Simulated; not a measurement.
Consider the ligand exchange at the Sn–I bond: `[CH3][Sn]([F])([F])[I]` + HCl → `[CH3][Sn]([F])([F])[Cl]` + HI.

Calculated with an electronic-structure code (gas phase, PBE0-D4/def2-TZVP geometries, no zero-point term in ΔE). CCSD(T)/CBS adds triple-zeta CCSD(T) − MP2 to the extrapolated MP2 energy (def2 sets, frozen cores). This one scheme is used for every species. DFT in def2-TZVPP. B3LYP here is the variant with VWN-RPA as its local correlation; programs differ in this. HSE06 is defined as in plane-wave codes. Elements past krypton have def2 core potentials. For I, Sn outer-core shells are correlated without core-valence functions, which leaves a few kJ/mol of doubt a bond.

`[CH3][Sn]([F])([F])[I]`:

Z-matrix (Å, degrees):
```
C
Sn 1 2.112
H 1 1.089 2 108.9
H 1 1.089 2 108.9 3 -120.4
H 1 1.089 2 107.7 3 119.8
F 2 1.908 1 109.6 3 -175.4
F 2 1.908 1 109.6 3 -63.6
I 2 2.641 1 119.4 3 60.5
```

HCl:

Z-matrix (Å, degrees):
```
Cl
H 1 1.279
```

`[CH3][Sn]([F])([F])[Cl]`:

Cartesian coordinates in Å:
```
C 0.501 0.208 -1.104
Sn -0.378 -0.164 0.774
F -2.181 0.441 0.838
F -0.530 -2.029 1.120
Cl 0.659 0.739 2.611
H -0.098 -0.293 -1.863
H 0.511 1.283 -1.277
H 1.516 -0.185 -1.099
```

HI:

```xyz
2

I     0.432    0.104   -0.671
H    -0.432   -0.104    0.671
```

| level | ΔE (kJ/mol) | difference from CCSD(T)/CBS |
| --- | --- | --- |
| LDA (SPW92) | 22.5 | -3.3 |
| PBE-D4 | 23.1 | -2.7 |
| revPBE-D4 | 21.4 | -4.4 |
| r2SCAN-D4 | 20.8 | -5.0 |
| B97M-V | 11.1 | -14.7 |
| PBE0-D4 | 23.4 | -2.4 |
| B3LYP-D4 | 21.3 | -4.5 |
| r2SCANh-D4 | 21.4 | -4.4 |
| r2SCAN0-D4 | 22.1 | -3.7 |
| HSE06-D4 | 23.7 | -2.1 |
| BHLYP-D4 | 22.5 | -3.3 |
| CAM-B3LYP-D4 | 17.5 | -8.3 |
| ωB97X-V | 17.6 | -8.2 |
| B2PLYP | 19.7 | -6.1 |
| PBE-QIDH | 22.5 | -3.3 |
| PBE | 21.4 | -4.4 |
| revPBE | 20.7 | -5.1 |
| BLYP | 17.7 | -8.1 |
| r2SCAN | 20.4 | -5.4 |
| PBE0 | 21.7 | -4.1 |
| B3LYP | 18.4 | -7.4 |
| r2SCANh | 20.9 | -4.9 |
| r2SCAN0 | 21.5 | -4.3 |
| HSE06 | 21.9 | -3.9 |
| BHLYP | 17.7 | -8.1 |
| CAM-B3LYP | 15.5 | -10.3 |
| HF/def2-SVP | 15.0 | -10.8 |
| MP2/def2-SVP | 21.6 | -4.2 |
| CCSD/def2-SVP | 18.0 | -7.8 |
| CCSD(T)/def2-SVP | 18.5 | -7.3 |
| HF/def2-TZVPP | 14.8 | -11.0 |
| MP2/def2-TZVPP | 24.1 | -1.7 |
| SCS-MP2/def2-TZVPP | 20.1 | -5.7 |
| CCSD/def2-TZVPP | 16.9 | -8.9 |
| CCSD(T)/def2-TZVPP | 17.6 | -8.2 |
| HF/def2-QZVPP | 14.9 | -10.9 |
| MP2/def2-QZVPP | 28.8 | 3.0 |
| SCS-MP2/def2-QZVPP | 24.2 | -1.6 |
| HF/CBS(def2) | 14.9 | -10.9 |
| CCSD/CBS(def2) | 25.1 | -0.7 |
| CCSD(T)/CBS | 25.8 | 0 |

Largest T1 diagnostic among the species: 0.013.

Leaving LDA and LC-ωPBE aside and taking each functional with its dispersion term where it has one, the values spread over 12.6 kJ/mol, from B97M-V to HSE06-D4. At CCSD(T), def2-SVP lies −7.3 kJ/mol from the extrapolated value and def2-TZVPP −8.2 kJ/mol.

CCSD(T)/CBS has its own doubt, a few kJ/mol and more with outer-core shells, so smaller differences from it don't rank the levels.

Wall times of runs on species here (2 to 8 atoms): revPBE-D4/def2-TZVPP single point (4 runs), 0.2 to 2.3 s each on 2 to 4 threads; CCSD(T)/def2-QZVPP single point (2 runs), 0.95 to 2.6 s each on 2 threads; B3LYP-D4/def2-TZVPP single point (4 runs), 0.25 to 6 s each on 2 to 4 threads; r2SCANh-D4/def2-TZVPP single point (4 runs), 0.6 to 6.5 s each on 2 to 4 threads; CCSD(T)/def2-SVP single point (4 runs), 0.1 to 12 s each on 2 to 4 threads; MP2/def2-QZVPP single point (2 runs), 2.4 to 16 s each on 2 to 4 threads, plus one NVIDIA H100 GPU for one of the runs. They ran on AMD EPYC 7R13 or Arm Neoverse V2 (where recorded). Some hosts and some GPUs were shared with other jobs. The program was a development build.
